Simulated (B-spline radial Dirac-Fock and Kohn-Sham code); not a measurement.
**Ionisation energies of uranium ions, computed and tabulated**

Calculated with a radial atomic solver, using Dirac-Fock (average of configuration) total-energy differences with a finite nucleus, the Breit interaction including its frequency dependence, and self-energy and vacuum-polarisation corrections. Each value is the difference of the configuration-average energies of two neighbouring ions in their tabulated ground configurations. No correlation. NIST's values refer to the lowest levels; many for high charge states are themselves semi-empirical or theoretical. Where a p, d or f shell is open in either ion the computed value averages over both j values and all terms, while the table refers to the lowest levels; that difference holds spin-orbit splitting (largest in heavy or highly charged ions), term energies where several electrons share open shells, and correlation, and it can reach 10 % or more.

```csv
ion,configuration,computed (eV),NIST (eV),kind,NIST − computed (eV)
U⁷⁴⁺,[Ne] 3s2 3p6,10055.3,9720 ± 90,theoretical,-335.31
U⁷⁵⁺,[Ne] 3s2 3p5,10221.9,9870 ± 100,theoretical,-351.91
U⁷⁶⁺,[Ne] 3s2 3p4,10389.5,10040 ± 110,theoretical,-349.55
U⁷⁷⁺,[Ne] 3s2 3p3,10558.2,10200 ± 120,theoretical,-358.20
U⁷⁸⁺,[Ne] 3s2 3p2,10727.9,11410 ± 120,theoretical,+682.13
U⁷⁹⁺,[Ne] 3s2 3p1,10898.6,11600 ± 140,theoretical,+701.44
U⁸⁰⁺,[Ne] 3s2,11985.2,11990 ± 150,theoretical,+4.77
U⁸¹⁺,[Ne] 3s1,12164.6,12160 ± 160,theoretical,-4.60
U⁸²⁺,[He] 2s2 2p6,26562.2,25260 ± 170,theoretical,-1302.19
U⁸³⁺,[He] 2s2 2p5,27024.5,25680 ± 190,theoretical,-1344.46
U⁸⁴⁺,[He] 2s2 2p4,27490.5,26150 ± 200,theoretical,-1340.51
U⁸⁵⁺,[He] 2s2 2p3,27960.3,26590 ± 220,theoretical,-1370.34
U⁸⁶⁺,[He] 2s2 2p2,28434.0,31060 ± 240,theoretical,+2626.03
U⁸⁷⁺,[He] 2s2 2p1,28911.4,31640 ± 250,theoretical,+2728.59
U⁹⁰⁺,1s2,129561.8,129569.9 ± 0.7,theoretical,+8.11
U⁹¹⁺,1s1,131814.8,131816.2 ± 0.5,theoretical,+1.36
```
